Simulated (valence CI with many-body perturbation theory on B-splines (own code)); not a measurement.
Values are calculated unless marked as measured or tabulated.
# Ac XXV: input, log and results

The program does CI of the valence electrons with many-body perturbation theory for a frozen closed Dirac-Fock core.

Command, and the settings that its task file holds:

```sh
python run_cv.py task.json out
```

```
atom Ac  Z=89  mass_number=227  rms_radius_fm=5.6697
core [Kr] 4d10 4f14
valence 5s2 5p4
avg = 1
basis = S
breit = 1
cap = 10000
capref = 1200
cscale = 1
de = 0.0
dress = 0
eps = 2e-08
h = 0.27
hh = 1
l2 = 3
lcore = 6
maxit = 60
n2 = 5
natural = 1
nlev = 21
nno = [3, 3, 3, 2, 1]
nroot = 26
nsp = [3, 3, 2, 1, 0]
pt2 = 1
qed = 1
rpa = 1
s1 = 1
s2 = 1
s3 = 1
screen = 1
tol = 2e-05
```

Question: What became of the run, and why?

Answer: It gave no result: the electrons of core and valence do not add up to the charge. The program said: "core and valence hold 66 electrons, the ion has 65".
